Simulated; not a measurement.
Reactions of `CO[SiH](O)Br`.

Computed with an electronic-structure code on PBE0-D4/def2-TZVP structures; ΔE is electronic, products minus reactants. CCSD(T)/CBS is the MP2 limit (def2-TZVPP, def2-QZVPP) plus CCSD(T) − MP2 in def2-TZVPP, frozen cores. This one scheme is used for every species. DFT in def2-TZVPP. For Br, Ga, Ge outer-core shells are correlated without core-valence functions, which leaves a few kJ/mol of doubt a bond. Scalar relativity is left out up to krypton. One conformer a species, not always the lowest.

```csv
reaction,CCSD(T)/CBS(def2) (kcal/mol)
`CO[SiH](O)Br` + HCl → `O[SiH](Cl)Br` + CH₃OH,3.5
`CO[SiH](O)Br` + NH₃ → `CO[SiH](N)Br` + H₂O,10.7
`CO[SiH](O)Br` + `N[SiH](O)Cl` → `O[SiH](Cl)Br` + `CO[SiH](N)O`,2.8
`CO[SiH](O)Br` + CH₃OH → `CO[SiH](Br)OC` + H₂O,-0.4
`CO[SiH](O)Br` + `N[Si]S` → `CS[Si]N` + `O[SiH](O)Br`,?
`CO[SiH](O)Br` + `F[SiH](Cl)[GeH2][Cl]` → `CO[Si](O)(Cl)Br` + `F[SiH](Cl)[GeH3]`,-9.2
`CO[SiH](O)Br` + `[GaH3]` → `CO[SiH](O)[GaH2]` + HBr,25.6
`CO[SiH](O)Br` + `O[SiH2]O[SiH2][SiH3]` → `CO[SiH](O)O[SiH2]O` + `[SiH3][SiH2]Br`,?
`CO[SiH](O)Br` → CH₃OH + `O[Si]Br`,?
`CO[SiH](O)Br` + `C=N` → `C=N[SiH](O)Br` + CH₃OH,15.9
```

(1) Fill in the missing values. (Estimate.)

Largest T1 diagnostic: 0.014, for `N[Si]S`.

Answers

(1) The calculation gave: `CO[SiH](O)Br` + `N[Si]S` → `CS[Si]N` + `O[SiH](O)Br`: -9.8 kcal/mol; `CO[SiH](O)Br` + `O[SiH2]O[SiH2][SiH3]` → `CO[SiH](O)O[SiH2]O` + `[SiH3][SiH2]Br`: -6.8 kcal/mol; `CO[SiH](O)Br` → CH₃OH + `O[Si]Br`: +59.7 kcal/mol.

Wall-clock times of runs on species here (2 to 15 atoms): PBE0-D4/def2-TZVPP single point (25 runs), 0.2 to 9.6 s each on 2 to 4 threads, plus one NVIDIA H100 GPU for 4 of the runs; PBE0-D4/def2-TZVP vibrational analysis (18 runs), 0.8 s to 4.3 min each on 2 to 4 threads, plus one NVIDIA H100 GPU for one of the runs. They ran on various AMD EPYC, Arm Neoverse and Intel Xeon processors (where recorded). Some hosts and some GPUs were shared with other jobs. The program was a development build.
